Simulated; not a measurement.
Values are calculated unless marked as measured or tabulated.
Q: Ionisation of Sg+, [Rn] 5f14 6d3 7s2, to Sg2+, [Rn] 5f14 6d3 7s1, under several functionals. Dirac Kohn-Sham, spin-unpolarised, spherical densities, finite nucleus; open shells fill j = l - 1/2 first; a radial shooting solver on a logarithmic mesh with Libxc functionals. The NIST Atomic Spectra Database gives 17.1 eV (semi-empirical). Rank these functionals by the error of their Delta-SCF ionisation energy: B86b exchange with PBE correlation; BP86; OLYP; revPBE; exchange-only LDA; HCTH/407.

A: From best to worst: OLYP 17.313 eV (+0.213); exchange-only LDA 16.813 eV (-0.287); revPBE 17.551 eV (+0.451); HCTH/407 17.674 eV (+0.574); B86b exchange with PBE correlation 17.681 eV (+0.581); BP86 17.844 eV (+0.744). Spin polarisation and multiplet splitting are left out, so open shells lie too high by an amount that depends on their filling.

Beside tabulated values, note that spin-unpolarised runs miss the spin-polarisation part of the exchange energy of open shells.

Time and hardware: 12 timed runs behind this took 0.19 to 0.21 s of wall time each (median 0.21 s), on one thread (processor not recorded).
